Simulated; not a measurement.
Results of a calculation; reference values are marked as such.
The americium ion Am1.5+, 93.5 electrons, occupied as [Rn] 5f6.5 7s1 (fractional occupations, a model configuration). Level of theory: Dirac Kohn-Sham, PBEsol, spin-unpolarised, spherical densities, finite nucleus; open shells are shared between the two j in proportion to 2j + 1; Fermi nuclear charge, rms radius 5.9048 fm (a radial shooting solver on a logarithmic mesh with Libxc functionals).

Unscreened Slater integrals over Kohn-Sham orbitals (hartree). Large and small components are both included.

F0(7s1/2,7s1/2): 0.25809
F0(7s1/2,5f7/2): 0.32274
G3(7s1/2,5f7/2): 0.023295
F0(7s1/2,5f5/2): 0.32380
G3(7s1/2,5f5/2): 0.021743
F0(7s1/2,6p3/2): 0.31170
G1(7s1/2,6p3/2): 0.040024
F0(5f7/2,5f7/2): 0.69552
F2(5f7/2,5f7/2): 0.33879
F4(5f7/2,5f7/2): 0.21883
F6(5f7/2,5f7/2): 0.15980
F0(5f7/2,5f5/2): 0.70621
F2(5f7/2,5f5/2): 0.34450
F4(5f7/2,5f5/2): 0.22271
G2(5f7/2,5f5/2): 0.34406
G4(5f7/2,5f5/2): 0.22249
G6(5f7/2,5f5/2): 0.16255
F0(5f7/2,6p3/2): 0.56281
F2(5f7/2,6p3/2): 0.24963
G2(5f7/2,6p3/2): 0.17027
G4(5f7/2,6p3/2): 0.12414
F0(5f5/2,5f5/2): 0.71734
F2(5f5/2,5f5/2): 0.35073
F4(5f5/2,5f5/2): 0.22701
F0(5f5/2,6p3/2): 0.56799
F2(5f5/2,6p3/2): 0.24818
G2(5f5/2,6p3/2): 0.16425
G4(5f5/2,6p3/2): 0.12054
F0(6p3/2,6p3/2): 0.50329
F2(6p3/2,6p3/2): 0.27477

The calculation behind this took 0.22 s of wall time on one thread (processor not recorded).
